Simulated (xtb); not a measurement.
Intended: Br₄Hf, triplet, geometry from GFN2-xTB (such geometries of metal compounds can be far from the true shape) (the multiplicity is a formal guess), atoms displaced at random by about 0.06 Å a coordinate, GFN2-xTB in xtb.

The xtb input:
```
$ xtb mol.xyz --gfn 2 --chrg 0 --uhf 2 --ohess --iterations 3 --json

# file mol.xyz
5

Hf     0.03732170     0.08584035    -0.01639857
Br     2.00908984    -0.50889389    -1.46234133
Br     0.80330915     0.27555427     2.36613999
Br    -1.08043382     2.12036529    -0.80118709
Br    -1.69925049    -1.95261816    -0.11577611
```

The log (banner, timings and long lists left out):

```
   1     -2.2596466 -0.225965E+01  0.459E+01    0.00       0.0  T
   2    -11.1695727 -0.890993E+01  0.313E+01    0.00       1.0  T
   3    -15.8661649 -0.469659E+01  0.178E+01    0.00       1.0  T

   *** convergence criteria cannot be satisfied within 3 iterations ***

         #    Occupation            Energy/Eh            Energy/eV
      -------------------------------------------------------------
         1        2.0000           -0.9179185             -24.9778
       ...           ...                  ...                  ...
        11        2.0000           -0.4853440             -13.2069
        12        2.0000           -0.4844931             -13.1837
        13        2.0000           -0.4840754             -13.1724
        14        1.8985           -0.4448023             -12.1037
        15        1.5743           -0.4430156             -12.0551
        16        1.5272           -0.4428345             -12.0501
ERROR STOP

Error termination. Backtrace:
        17        0.5220           -0.1324675              -3.6046 (HOMO)
        18        0.4778           -0.1322994              -3.6001 (LUMO)
        19        0.0002           -0.1244373              -3.3861
        20        0.0000           -0.1224561              -3.3322
        21        0.0000           -0.1215586              -3.3078
        22                         -0.0813116              -2.2126
       ...                                ...                  ...
        45                          1.8123204              49.3157
      -------------------------------------------------------------
                  HL-Gap            0.0001680 Eh            0.0046 eV
             Fermi-level           -0.2875575 Eh           -7.8248 eV

 transition dipole moment (au) for excitation:          16          17
     X       Y       Z
   0.0065  -0.0165  -0.0476  total (au/Debye):    0.051   0.129
 dE (eV)             :    8.446
 oscillator strength :  0.75483E-03

########################################################################
[ERROR] Program stopped due to fatal error
-3- Single point calculation terminated
-2- xtb_calculator_singlepoint: Electronic structure method terminated
-1- scf: Self consistent charge iterator did not converge
########################################################################

abnormal termination of xtb
```

Problem. What went wrong, and how is it mended?

Solution. --iterations 3 is too few SCF cycles. The run doesn't converge: `-1- scf: Self consistent charge iterator did not converge`. Mend: leave the default.
```diff
-$ xtb mol.xyz --gfn 2 --chrg 0 --uhf 2 --ohess --iterations 3 --json
+$ xtb mol.xyz --gfn 2 --chrg 0 --uhf 2 --ohess --json
```
The mended run converges to -17.96902 Eh.
